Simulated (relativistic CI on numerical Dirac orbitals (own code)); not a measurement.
Radial parameters of Og⁶⁴⁺

Calculated at this level of theory: Dirac-Coulomb-Breit CI, orbitals from a KLI potential per configuration, model QED (radiative potential, 1s self-energy scaled to tabulated hydrogen-like ionisation energies up to Z = 110 and extrapolated), unscaled Slater integrals (own radial code, finite nucleus).

Slater integrals F^k, G^k are unscaled and averaged over j, outside the closed core [Ar] 3d10 4d10; ζ comes from projecting the Hamiltonian with its Breit term on Σ l·s of the shell.

- 4s2 4p6 4f8: F^2(4f,4f) = 498790, F^4(4f,4f) = 327670, F^6(4f,4f) = 240480, ζ(4f) = 127100 cm⁻¹; <r>(4f) = 0.214, <r^2>(4f) = 0.05192 (bohr units).
- 4s2 4p6 4f7 5s: F^2(4f,4f) = 500980, F^4(4f,4f) = 329190, F^6(4f,4f) = 241620, ζ(4f) = 128430, G^3(4f,5s) = 74849 cm⁻¹; <r>(4f) = 0.2132, <r^2>(4f) = 0.05152, <r>(5s) = 0.3612, <r^2>(5s) = 0.1463 (bohr units).
- 4s2 4p5 4f9: ζ(4p) = 6.1015e+06, F^2(4f,4f) = 498350, F^4(4f,4f) = 327350, F^6(4f,4f) = 240240, F^2(4p,4f) = 447380, G^2(4p,4f) = 352790, G^4(4p,4f) = 258810, ζ(4f) = 126280 cm⁻¹; <r>(4p) = 0.2237, <r^2>(4p) = 0.05741, <r>(4f) = 0.2142, <r^2>(4f) = 0.052 (bohr units).

Averages of the first 5 configurations, taken without configuration mixing, which lowers the lowest level and can move excited configurations by several eV; other configurations of the list can lie among them:

```csv
Configuration,Parity,States,Average energy above the lowest level (eV)
4s2 4p6 4f8,even,3003,157.0
4s2 4p6 4f7 5s,odd,6864,803.3
4s2 4p5 4f9,even,12012,1647.6
4s 4p6 4f9,odd,4004,2666.9
4p6 4f9 5s,odd,4004,5833.0
```

Time and hardware: the calculation behind this took 2.8 s of wall time on one thread (processor not recorded).
